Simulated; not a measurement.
The numbers below are computed, except where a source is named.
Exchange energies: the exact (Fock) value of the Kohn-Sham orbitals and density-functional approximations, as 100 (|E| - |E exact|)/|E exact|, negative where the magnitude is too small. Species: Rg [Rn] 5f14 6d10 7s1; Tc33+ [Ne]. Level of theory: non-relativistic Kohn-Sham, PBE, spin-polarised, spherical densities, point nucleus (a radial shooting solver on a logarithmic mesh with Libxc functionals). Every spin shell is full or empty, so the densities are truly spherical. Functionals are evaluated on that one density, not self-consistently.

functional             Rg     Tc33+
exact (hartree)  -586.915  -69.9562
LDA                 -3.29     -8.16
PBEsol              -1.60     -3.80
RPBE                -0.26     -0.43
SOGGA               -1.60     -3.86
B86b                -0.05     -0.41
G96                 +0.45     -0.10
APBE                +0.15     +0.04
TPSS                -0.52     -0.17
TASK                -1.62     -2.14
MVS                 +0.01     -0.31

Timing: of two timed runs behind this, the shorter took 0.08 s of wall time and the longer 0.35 s, on one thread (processor not recorded).
